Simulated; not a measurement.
Reactions of `CCCBO`.

Computed with an electronic-structure code on PBE0-D4/def2-TZVP structures; ΔE is electronic, products minus reactants. CBS: MP2 limit from def2 TZ/QZ plus the TZ coupled-cluster correction, frozen cores. This one scheme is used for every species. For Ge outer-core shells are correlated without core-valence functions, which leaves a few kJ/mol of doubt a bond. Scalar relativity is left out up to krypton. Each species was taken in one conformer, which may not be the lowest.

(1) Order these by ΔE at CCSD(T)/CBS, lowest first. (An estimate is asked.)
A. `CCCBO` + `OB(O)F` → `OBB(O)F` + `CCCO`
B. `CCCBO` + `[AlH2][SiH2][GeH3]` → `CCC[BH][AlH2]` + `O[SiH2][GeH3]`
C. `CCCBO` + `C#CO` → `OBC#CO` + propane
D. `CCCBO` + H–F → `OBCF` + ethane
E. `CCCBO` + `BC` → `BCCBO` + ethane
F. `CCCBO` + H₂ → propane + `BO`
G. `CCCBO` + `BC#CC` → `BC#CBO` + `CCCC`
H. `CCCBO` + `FCCl` → `OBC(F)Cl` + propane

Largest T1 diagnostic: 0.016, for `BC#CBO`.

Answers

(1) C (-59.0 kJ/mol), G (-26.9 kJ/mol), F (-15.8 kJ/mol), H (-6.2 kJ/mol), E (+14.3 kJ/mol), D (+63.1 kJ/mol), B (+112.3 kJ/mol), A (+239.5 kJ/mol).

Wall times of runs on species here: PBE0-D4/def2-TZVP vibrational analysis (20 runs), 0.15 s to 3.3 min each. They ran on 2 to 4 threads of various AMD EPYC, Arm Neoverse and Intel Xeon processors (where recorded). Some shared hosts; development build.
